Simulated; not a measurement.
`F[Si](F)(Cl)Cl` + `O[SiH2]OCF` → `O[SiH2]O[Si](F)(Cl)Cl` + difluoromethane  (formal exchange of groups at the Si–F bond)

Calculated with an electronic-structure code (gas phase, PBE0-D4/def2-TZVP geometries, no zero-point term in ΔE). CCSD(T)/CBS is the MP2 limit (def2-TZVPP, def2-QZVPP) plus CCSD(T) − MP2 in def2-TZVPP, frozen cores. This one scheme is used for every species. DFT in def2-TZVPP. One conformer a species, not always the lowest.

```json
{"level": "PBE0-D4", "ΔE (kJ/mol)": "7.9"}
{"level": "PBE", "ΔE (kJ/mol)": "15.1"}
{"level": "HF/def2-QZVPP", "ΔE (kJ/mol)": "3.9"}
{"level": "MP2/CBS(def2)", "ΔE (kJ/mol)": "12.8"}
```

What does CCSD(T)/CBS give? (Best estimate.)

Computed: +11.7 kJ/mol. The listed levels differ from it by -3.8, 3.4, -7.8, 1.1 kJ/mol.

Largest T1 diagnostic among the species: 0.012.

In def2-TZVPP, CCSD(T) changes the Hartree–Fock value by +7.2 kJ/mol (the triples alone add +0.7 kJ/mol) and MP2 changes it by +8.4 kJ/mol. The D4 term adds −6.5 kJ/mol with B3LYP and −4.1 kJ/mol with PBE0; it sums over pairs of atoms, weighted by their polarisabilities, and B3LYP, whose exchange is more repulsive, gets the larger term. From PBE to PBE0 (25 % exact exchange), in def2-TZVPP and without D4, ΔE moves by −3.1 kJ/mol.

B3LYP here is the variant with VWN-RPA as its local correlation; programs differ in this.

CCSD(T)/CBS has its own doubt, a few kJ/mol and more with outer-core shells, so smaller differences from it don't rank the levels.

Wall times of runs on species here (5 to 10 atoms): PBE0-D4/def2-TZVPP single point (4 runs), 0.45 to 7.5 s each on 2 to 4 threads, plus one NVIDIA H100 GPU for one of the runs; PBE0-D4/def2-TZVP relaxation (4 runs), 2.4 s to 2.8 min each on 2 to 4 threads, plus one NVIDIA H100 GPU for 2 of the runs. They ran on AMD EPYC 7R13 or Arm Neoverse N1 (where recorded). Some hosts and some GPUs were shared, so the times are rough. The program was a development build.
